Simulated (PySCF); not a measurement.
Stepwise substitution at one centre (In Br-N(CH3)2). Isolated molecules, 0 K electronic values unless said otherwise. One relaxed conformer stands for each flexible species; it need not be the lowest. Strings in code marks are SMILES.

The numbers are results of B3LYP-D3(BJ)/def2-TZVP // B3LYP-D3(BJ)/def2-SVP in PySCF 2.14.0, not measurements. B3LYP has the VWN-RPA correlation part, as in Gaussian. Excitations are Tamm–Dancoff values on a coarser integration grid. The basis has no diffuse functions, so Rydberg states are missing or too high.

```tsv
species	HOMO (eV)	S1 oscillator strength	HOMO–LUMO gap (eV)	S1–T1 gap (TDA) (eV)
0 of 3 Br replaced by N(CH3)2 (`[Br][In]([Br])[Br]`)	-8.45	0.000	?	?
1 of 3 Br replaced by N(CH3)2	-6.42	0.005	3.73	0.37
2 of 3 Br replaced by N(CH3)2 (`[N]([In]([Br])[N](C)C)(C)C` (C–N–In–Br torsion 174°, Br–In–N–C torsion -11°))	-5.83	0.020	?	?
3 of 3 Br replaced by N(CH3)2 (`C[N](C)[In]([N](C)C)[N](C)C`)	-5.46	0.034	4.28	0.48
```

Complete the blanks.


- 0 of 3 Br replaced by N(CH3)2 (`[Br][In]([Br])[Br]`), HOMO–LUMO gap (eV): 4.88
- 0 of 3 Br replaced by N(CH3)2 (`[Br][In]([Br])[Br]`), S1–T1 gap (TDA) (eV): 0.31
- 2 of 3 Br replaced by N(CH3)2 (`[N]([In]([Br])[N](C)C)(C)C` (C–N–In–Br torsion 174°, Br–In–N–C torsion -11°)), HOMO–LUMO gap (eV): 4.01
- 2 of 3 Br replaced by N(CH3)2 (`[N]([In]([Br])[N](C)C)(C)C` (C–N–In–Br torsion 174°, Br–In–N–C torsion -11°)), S1–T1 gap (TDA) (eV): 0.46
